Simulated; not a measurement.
Values are calculated unless marked as measured or tabulated.
Species: the plutonium ion Pu36+. Configuration: [Kr] 4d10 4f12. Level of theory: Dirac Kohn-Sham, BLYP, spin-unpolarised, spherical densities, finite nucleus; open shells fill j = l - 1/2 first; Fermi nuclear charge, rms radius 5.8948 fm (a radial shooting solver on a logarithmic mesh with Libxc functionals).

Unscreened Slater integrals over Kohn-Sham orbitals (eV). Large and small components are both included. Empty in this configuration: 5s1/2.

integral,value
"F0(4f7/2,4f7/2)",76.853
"F2(4f7/2,4f7/2)",40.488
"F4(4f7/2,4f7/2)",26.360
"F6(4f7/2,4f7/2)",19.265
"F0(4f7/2,4f5/2)",77.372
"F2(4f7/2,4f5/2)",40.685
"F4(4f7/2,4f5/2)",26.471
"G2(4f7/2,4f5/2)",40.258
"G4(4f7/2,4f5/2)",26.206
"G6(4f7/2,4f5/2)",19.151
"F0(4f7/2,4d5/2)",73.933
"F2(4f7/2,4d5/2)",36.856
"F4(4f7/2,4d5/2)",23.921
"G1(4f7/2,4d5/2)",38.821
"G3(4f7/2,4d5/2)",26.393
"G5(4f7/2,4d5/2)",19.271
"F0(4f7/2,4d3/2)",75.093
"F2(4f7/2,4d3/2)",37.619
"G3(4f7/2,4d3/2)",27.170
"G5(4f7/2,4d3/2)",19.776
"F0(4f7/2,5s1/2)",51.045
"G3(4f7/2,5s1/2)",5.8467
"F0(4f5/2,4f5/2)",77.907
"F2(4f5/2,4f5/2)",40.902
"F4(4f5/2,4f5/2)",26.597
"F0(4f5/2,4d5/2)",74.381
"F2(4f5/2,4d5/2)",36.870
"F4(4f5/2,4d5/2)",23.863
"G1(4f5/2,4d5/2)",38.408
"G3(4f5/2,4d5/2)",26.128
"G5(4f5/2,4d5/2)",19.080
"F0(4f5/2,4d3/2)",75.568
"F2(4f5/2,4d3/2)",37.663
"G1(4f5/2,4d3/2)",40.317
"G3(4f5/2,4d3/2)",27.228
"F0(4f5/2,5s1/2)",51.191
"G3(4f5/2,5s1/2)",5.7302
"F0(4d5/2,4d5/2)",72.441
"F2(4d5/2,4d5/2)",36.933
"F4(4d5/2,4d5/2)",25.027
"F0(4d5/2,4d3/2)",73.477
"F2(4d5/2,4d3/2)",37.337
"G2(4d5/2,4d3/2)",37.040
"G4(4d5/2,4d3/2)",25.109
"F0(4d5/2,5s1/2)",50.566
"G2(4d5/2,5s1/2)",6.2594
"F0(4d3/2,4d3/2)",74.578
"F2(4d3/2,4d3/2)",37.849
"F0(4d3/2,5s1/2)",50.885
"G2(4d3/2,5s1/2)",5.9192
"F0(5s1/2,5s1/2)",42.672

Run time: the run behind this took 0.13 s of wall time on one thread (processor not recorded).
